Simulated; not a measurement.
Species: Rg0.5+. Configuration: [Xe] 4f14 5d(3/2: 4, 5/2: 5.5) 5f14 6s2 6p6 6d10 7s1 (fractional occupations, a model configuration). Calculated with a radial shooting solver on a logarithmic mesh with Libxc functionals: Dirac Kohn-Sham, PBEsol, spin-unpolarised, spherical densities, point nucleus.

Normalised radial functions P(r) = r R(r) (large component), r in bohr:

r	6p1/2	6d3/2
0.001814	0.0684	0.0003
0.002129	0.0770	0.0004
0.002478	0.0864	0.0006
0.002908	0.0976	0.0008
0.003386	0.1096	0.0011
0.003941	0.1231	0.0016
0.004625	0.1390	0.0022
0.005385	0.1556	0.0031
0.006268	0.1735	0.0044
0.007356	0.1934	0.0062
0.008564	0.2124	0.0087
0.01005	0.2315	0.0124
0.0117	0.2470	0.0172
0.01362	0.2578	0.0238
0.01598	0.2607	0.0331
0.01861	0.2519	0.0450
0.02184	0.2264	0.0612
0.02542	0.1829	0.0806
0.02959	0.1184	0.1041
0.03473	0.0282	0.1324
0.04043	-0.0739	0.1612
0.04707	-0.1816	0.1886
0.05523	-0.2824	0.2106
0.0643	-0.3431	0.2179
0.07546	-0.3436	0.2028
0.08784	-0.2659	0.1597
0.1023	-0.1104	0.0856
0.12	0.1111	-0.0212
0.1397	0.3222	-0.1348
0.1626	0.4620	-0.2349
0.1909	0.4588	-0.2916
0.2222	0.2811	-0.2706
0.2607	-0.0524	-0.1575
0.3035	-0.4025	0.0198
0.3534	-0.6441	0.2190
0.4147	-0.6521	0.3827
0.4828	-0.3861	0.4317
0.5665	0.1043	0.3362
0.6595	0.6160	0.1188
0.7678	1.0133	-0.1705
0.901	1.2016	-0.4777
1.049	1.1528	-0.7082
1.221	0.9464	-0.8412
1.433	0.6616	-0.8688
1.668	0.4104	-0.8064
1.958	0.2144	-0.6811
2.279	0.0999	-0.5376
2.653	0.0398	-0.3950
3.114	0.0125	-0.2636
3.625	0.0034	-0.1654
4.22	0.0007	-0.0951
4.952	0.0001	-0.0479
5.765	0.0000	-0.0222
6.765	0.0000	-0.0085
7.876	0.0000	-0.0029

6p1/2: eigenvalue -95.518 eV, 4 radial nodes at r = 0.0363, 0.111, 0.255, 0.549 bohr, <r> = 1.01 bohr, 90 % of the charge inside 1.44 bohr. 6d3/2: eigenvalue -13.468 eV, 3 radial nodes at r = 0.117, 0.299, 0.704 bohr, <r> = 1.70 bohr, 90 % of the charge inside 2.58 bohr.

The run behind this took 0.3 s on one thread (processor not recorded).
